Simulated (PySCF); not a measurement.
Order these species by their calculated properties.

Each SMILES stands for a single optimised conformer of the isolated species (atoms past krypton carry core potentials, spin–orbit coupling is left out); the electronic structure was computed with PySCF and density fitting.

Dipoles, sizes and rotational constants follow the conformer. The torsions of the flexible species, by atom-mapped SMILES:
- `[CH3:1][C:2](=[O:3])[O:4][C:5]([CH3:6])([CH3:7])[CH3:8]`: C1–C2–O4–C5 180°, C2–O4–C5–C6 62°
- `[F:1][CH2:2][C:3]([F:4])([F:5])[C:6]([F:7])([F:8])[F:9]`: F1–C2–C3–F4 59°, C2–C3–C6–F7 -60°
- `[O:1]=[P:2]([OH:3])([OH:4])[OH:5]`: H–O3–P2–O1 46°, H–O4–P2–O1 24°, H–O5–P2–O1 -179°

Question: Rank by lowest singlet excitation, lowest first (TDDFT CAM-B3LYP/def2-SVPD at PBE0-D3(BJ)/def2-SVP geometries).
A. `FCC(F)(F)C(F)(F)F`
B. `[F][W]([F])([F])([F])([F])[F]`
C. `[O]=[V]([Cl])([Cl])[Cl]`
D. `CC(=O)OC(C)(C)C`

Answer: C (3.58 eV), D (5.83 eV), B (6.29 eV), A (9.49 eV).

Question: Rank by smallest rotational constant, highest first (PBE0-D3(BJ)/def2-TZVP).
A. `OP(O)(O)=O` (H3O4P)
B. `[CH3][Ge]([CH3])([CH3])[CH3]` (C4H12Ge)
C. `S=C=S` (CS2)
D. `Cl` (HCl)

Answer: D (315.408 GHz), A (4.414 GHz), C (3.296 GHz), B (2.877 GHz).

Q: Give the two extremes of that set in cm⁻¹.

A: `[CH3][Ge]([CH3])([CH3])[CH3]`: 0.0960 cm⁻¹; `Cl` (HCl): 10.5209 cm⁻¹.

Question: Rank by HOMO–LUMO gap, highest first (B97-2/pcSseg-2 at PBE0-D3(BJ)/def2-TZVP geometries).
A. `O=P(O)(O)O` (H3O4P)
B. `S=C=S` (CS2)
C. `[CH3][Ge]([CH3])([CH3])[CH3]` (C4H12Ge)
D. `N` (NH3)
E. `Cl` (HCl)
F. `C` (CH4)

Answer: F (11.59 eV), E (9.28 eV), A (8.34 eV), C (8.20 eV), D (7.94 eV), B (5.59 eV).

Question: Rank by dipole moment, lowest first (B97-2/pcSseg-2 at PBE0-D3(BJ)/def2-TZVP geometries).
A. `O=P(O)(O)O` (H3O4P)
B. `S=C=S` (CS2)
C. `Cl` (HCl)
D. `N` (NH3)

Answer: B (0.00 D), C (1.28 D), D (1.60 D), A (3.28 D).

Question: Rank by HOMO energy, lowest first (B97-2/pcSseg-2 at PBE0-D3(BJ)/def2-TZVP geometries).
A. `N` (NH3)
B. `Cl` (HCl)
C. `O=P(O)(O)O` (H3O4P)
D. `[CH3][Ge]([CH3])([CH3])[CH3]` (C4H12Ge)
E. `C` (CH4)
F. `S=C=S` (CS2)

Answer: E (-10.72 eV), B (-9.21 eV), C (-8.53 eV), D (-7.82 eV), F (-7.64 eV), A (-7.37 eV).

Q: By how much do the two ends of that ranking differ?

A: By 3.35 eV, between `N` (NH3) and `C` (CH4).

Question: Rank by lowest triplet excitation (Tamm–Dancoff), highest first (TDA CAM-B3LYP/def2-SVPD at PBE0-D3(BJ)/def2-SVP geometries).
A. `[O]=[V]([Cl])([Cl])[Cl]`
B. `CC(=O)OC(C)(C)C`
C. `[F][W]([F])([F])([F])([F])[F]`
D. `FCC(F)(F)C(F)(F)F`

Answer: D (8.99 eV), C (5.81 eV), B (5.33 eV), A (3.33 eV).

Wall times: B97-2/pcSseg-2 NMR shielding (6 runs, 2 to 17 atoms), 0.52 to 68 s each on one thread of Intel Xeon at 2.3 GHz; TDDFT CAM-B3LYP/def2-SVPD (4 runs, 5 to 20 atoms), 21 s to 3 min each on one thread (processor not recorded); PBE0-D3(BJ)/def2-TZVP geometry optimisation (4 runs, 2 to 17 atoms), 1.4 s to 3 min each on one thread of Intel Xeon at 2.3 GHz. This isn't a like-for-like benchmark. Some hosts were shared with other jobs.
